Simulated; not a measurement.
input.yaml

```yaml
crystal:
  periodic: [false, false, false]
  atoms:
    - { symbol: Ge, position_ang: [0.0, 0.0, 0.0] }
    - { symbol: Ge, position_ang: [0.0, 0.0, 2.75] }
    - { symbol: H, position_ang: [-1.3958, -0.4318, 3.2674] }
    - { symbol: H, position_ang: [1.0719, -0.9929, 3.2674] }
    - { symbol: H, position_ang: [0.324, 1.4247, 3.2674] }
    - { symbol: O, position_ang: [1.6691, 0.0, -0.5894] }
    - { symbol: H, position_ang: [1.9855, -0.9521, -0.7061] }
    - { symbol: H, position_ang: [-0.73, 1.2648, -0.5162] }
    - { symbol: H, position_ang: [-0.73, -1.2648, -0.5162] }
    - { symbol: P, position_ang: [1.3478, 2.0326, 0.8104] }
    - { symbol: H, position_ang: [2.4401, 1.5915, 1.6033] }
    - { symbol: H, position_ang: [1.8381, 2.7536, -0.3104] }
    - { symbol: H, position_ang: [0.8504, 1.2824, 2.1008] }
basis:
  gaussian: { orbitals: def2-SVP }
hamiltonian:
  xc: pbe
relax:
  f_tol: 0.15
  max_steps: 25
  restrain:
    - { distance: [0, 9], at: 3.47, k: 30.0 }
    - { distance: [12, 1], at: 2.75, k: 30.0 }
    - { distance: [0, 1], at: 2.4, k: 30.0 }
    - { distance: [12, 9], at: 1.42, k: 30.0 }
```

Launched with:

```bash
$ dft run input.yaml --threads 4 --pin off --max-ram 5120MiB --backend cpu --events-out ev --progress --plain --runs-dir out
```

Hardware: 4 threads of Intel(R) Xeon(R) 6975P-C (Granite Rapids), with other jobs on the host.

Question: Roughly how long does this run take, and how much memory?

Answer: 18 s, with a peak of 0.24 GiB, for 19 ionic steps.
